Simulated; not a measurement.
Harmonic frequencies (cm⁻¹) at PBE0-D4/def2-TZVP from the program: 79, 124, 150, 266, 432, 451, 502, 528, 581, 806, 913, 1086, 1109, 1374, 1385, 1457, 1462, 1800, 1843, 1844, 2935, 3032, 3103, 3131.

Task: Which molecule is it?
A. `C=C[NH][InH2]`
B. `C[C](=N)[InH2]`
C. `C/C=[N]\[InH2]`
D. `CB(Cl)CF`

Result: C.

Wall-clock times of runs on species here: PBE0-D4/def2-TZVP vibrational analysis (4 runs), 63 s to 3.3 min each. They ran on 4 threads of various Arm Neoverse and Intel Xeon processors (where recorded). Some shared hosts; development build.
